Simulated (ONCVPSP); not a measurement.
## PBEsol ONCV dataset for thorium, scalar-relativistic all-electron reference.

* Element: thorium (Th)
* Generator: ONCVPSP 4.0.1
* Type: optimised norm-conserving Vanderbilt (ONCV)
* Functional: PBEsol
* Relativity: scalar-relativistic
* Frozen core: [Xe] 4f14 5d10
* Valence charge: 12
* Reference configuration: 6s2 6p6 6d2 7s1 (charge +1)
* Partial waves: 6s+7s: rc 2.70 bohr, ncon 3, nbas 6, qcut 5.7 1/bohr, 2 projectors; 6p: rc 2.00 bohr, ncon 4, nbas 7, qcut 4.7 1/bohr, 2 projectors, debl 1.8 Ha; 6d: rc 3.15 bohr, ncon 5, nbas 9, qcut 3.2 1/bohr, 3 projectors, debl 2.1 Ha; f scattering state at 0.2 Ha: rc 3.15 bohr, ncon 5, nbas 10, qcut 3.5 1/bohr, 1 projector
* Local potential: polynomial inside 1.75 bohr (lpopt 1, dvloc0 0 Ha)
* Core correction: none

In the f channel the program set the typed energies aside and used -0.361 Ha.

All-electron outer shells of the reference configuration (PBEsol, scalar-relativistic, ld1.x):

```json
{"shell": "6s", "level (eV)": "-51.99", "outermost node (bohr)": "0.81", "outermost maximum (bohr)": "1.40"}
{"shell": "6p", "level (eV)": "-29.36", "outermost node (bohr)": "0.93", "outermost maximum (bohr)": "1.67"}
{"shell": "7s", "level (eV)": "-9.50", "outermost node (bohr)": "1.81", "outermost maximum (bohr)": "3.36"}
{"shell": "6d", "level (eV)": "-8.68", "outermost node (bohr)": "1.12", "outermost maximum (bohr)": "2.37"}
```

(1) Estimate the cutoffs (Ha) at which the residual kinetic energy of the hardest occupied pseudo-wave falls to 1 and 0.1 mHa per electron.

(2) What does a ghost test show?

(3) Which valence shell sets the plane-wave cutoff?

(4) Tests: 6s2 6p6 6d2 7s2; 6s2 6p6 6d2 7s0; 6s2 6p6 6d1 7s0; 6s2 6p6 6d2.5 7s1.5. Which has the largest error in its energy relative to the reference configuration, and how large is it?

Answers

(1) 12 Ha and 33 Ha. The cutoffs count occupied waves only; projector 1 of the f channel, the hardest unoccupied one, needs 42 Ha at the loose tolerance.

(2) No bound ghost flagged; GHOST(+) flagged for s at 67.8 eV.

(3) 6p: 12 Ha for 1 mHa per electron, against 9 Ha for 7s.

(4) 6s2 6p6 6d2 7s0, with -5.9 meV (all-electron minus pseudo) on +12.20 eV.

Cost: the ONCVPSP run behind this took 4.8 s of wall time on one thread (processor not recorded).
